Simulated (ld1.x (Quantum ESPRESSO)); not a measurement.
## Building the PAW potential for neptunium (Np) (BLYP, scalar-relativistic).

```json
{"Element": "neptunium (Np)", "Generator": "ld1.x (Quantum ESPRESSO) 7.5", "Type": "PAW", "Functional": "BLYP", "Relativity": "scalar-relativistic", "Frozen core": "[Xe] 4f14 5d10", "Valence charge": "15", "Reference configuration": "5f4 6s2 6p6 6d1 7s2 7p0", "Partial waves": "6s (bound): rcut 1.80, rcutus 2.40 bohr; 7s (bound): rcut 1.80, rcutus 2.40 bohr; 6p (bound): rcut 2.35, rcutus 2.95 bohr; 7p (bound, empty): rcut 2.35, rcutus 2.95 bohr; 6d (bound): rcut 2.85, rcutus 3.55 bohr; 6d channel at 2.1 Ry: rcut 2.85, rcutus 3.55 bohr; 5f (bound): rcut 1.55, rcutus 1.65 bohr; 5f channel at 1.6 Ry: rcut 1.55, rcutus 1.65 bohr", "Local potential": "all-electron potential smoothed inside 3.05 bohr (lloc = -1)", "Core correction": "Bessel-smoothed model core inside 1.20 bohr", "Augmentation charge": "PSQ, inside the norm-conserving radii"}
```

* Cutoffs needed: 50 Ry and 80 Ry (the cutoffs (Ry, on a coarse ladder) from which the occupation-weighted sum of valence levels, in a spherical-Bessel basis at the reference potential, stays within 10 and 1 mRy of its value at 400 Ry)
* Ghost test: no extra level below or beside the all-electron valence levels (s, p, d, f tested) (spherical-Bessel basis up to 400 Ry, 20 bohr box)
* Configuration tests: test run stopped at test 1 of 7 (negative rho)
* Lowest eigenvalue of the overlap operator: 0.02 (s channel)
* Density cutoff estimated by the generator: 251 Ry

Time and hardware: the calculation behind this took 2.4 s (wall time) on one thread (processor not recorded).
